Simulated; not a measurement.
Input (PBE0/def2-TZVP):

Input:
```yaml
crystal:
  periodic: [false, false, false]
  atoms:
    - {symbol: Sn, position_ang: [0.00310420, -0.00192177, 0.34435198]}
    - {symbol: F, position_ang: [0.69626342, 1.27270737, -0.95581460]}
    - {symbol: F, position_ang: [-0.71350896, -1.26203088, -0.95725199]}
basis:
  gaussian:
    orbitals: def2-TZVP
hamiltonian:
  xc: {name: PBE0}
relax: {f_tol: 0.003, max_steps: 100}
```

Output:

```
Functional definition: PBE0
integrals: 0.03 GiB planned
773 factors; their error is unknown
mean field: 0.32 GiB planned
mean field evaluation 1: about -11259.7876 eV, gradient 5.7e1 eV
mean field evaluation 2: about -11231.5543 eV, gradient 1.4e2 eV
mean field evaluation 4: about -11264.9581 eV, gradient 2.2e0 eV
mean field evaluation 8: about -11265.0750 eV, gradient 3.8e-2 eV
mean field evaluation 16: about -11265.0750 eV, gradient 1.4e-5 eV
mean field -11265.07501001 eV, -413.9838708758 hartree, gradient 1.4e-5 eV, S^2 0.000000; 0 other end points of the search recorded, 0 dependent functions left out
the calculation of the forces begins
reference -11265.07503548 eV, -413.9838718119 hartree; 20, 20 occupied and 92, 92 virtual orbitals, 773 factors
relax step   1: F+E_penalty+E_count = -11265.07501001 eV  Δ(F+E_penalty+E_count) = +0.000e0 eV  max|allowed force component| = 4.445e-1 eV/Å  Δτ_max = 0.0000 Å  (28 SCF iters, accepted)
these checks for a lower state are left out or cut short: starts, cluster_reference, orbital_swaps, neighbouring_geometries, increment
integrals: 0.03 GiB planned
773 factors; their error is unknown
mean field: 0.32 GiB planned
mean field -11265.08043416 eV, -413.9840702097 hartree, gradient 2.0e-5 eV, S^2 0.000000; 0 other end points of the search recorded, 0 dependent functions left out
the calculation of the forces begins
reference -11265.08045956 eV, -413.9840711429 hartree; 20, 20 occupied and 92, 92 virtual orbitals, 773 factors
relax step   2: F+E_penalty+E_count = -11265.08043416 eV  Δ(F+E_penalty+E_count) = -5.424e-3 eV  max|allowed force component| = 6.163e-2 eV/Å  Δτ_max = 0.0122 Å  (31 SCF iters, accepted)
these checks for a lower state are left out or cut short: starts, cluster_reference, orbital_swaps, neighbouring_geometries, increment
integrals: 0.03 GiB planned
773 factors; their error is unknown
mean field: 0.32 GiB planned
mean field evaluation 32: about -11265.0806 eV, gradient 2.0e-5 eV
mean field -11265.08059467 eV, -413.9840761084 hartree, gradient 2.0e-5 eV, S^2 0.000000; 0 other end points of the search recorded, 0 dependent functions left out
the calculation of the forces begins
reference -11265.08062005 eV, -413.9840770409 hartree; 20, 20 occupied and 92, 92 virtual orbitals, 773 factors
relax step   3: F+E_penalty+E_count = -11265.08059467 eV  Δ(F+E_penalty+E_count) = -1.605e-4 eV  max|allowed force component| = 1.447e-3 eV/Å  Δτ_max = 0.0047 Å  (32 SCF iters, accepted)
integrals: 0.03 GiB planned
773 factors; their error is unknown
mean field: 0.32 GiB planned
mean field -11265.08059467 eV, -413.9840761084 hartree, gradient 2.0e-5 eV, S^2 0.000000; 1 other end points of the search recorded, 0 dependent functions left out
the calculation of the forces begins
reference -11265.08062005 eV, -413.9840770409 hartree; 20, 20 occupied and 92, 92 virtual orbitals, 773 factors
Total energy: -11265.08062005 eV, -413.9840770409 hartree
Atom 0 at     0.003071    -0.001901     0.340717 Å, force    -0.000013     0.000008    -0.001447 eV/Å
Atom 1 at     0.688165     1.258107    -0.954005 Å, force     0.000614     0.001088     0.000724 eV/Å
Atom 2 at    -0.705378    -1.247451    -0.955426 Å, force    -0.000601    -0.001096     0.000723 eV/Å
Dipole moment:     0.006997    -0.004332     0.776175 e Å
```
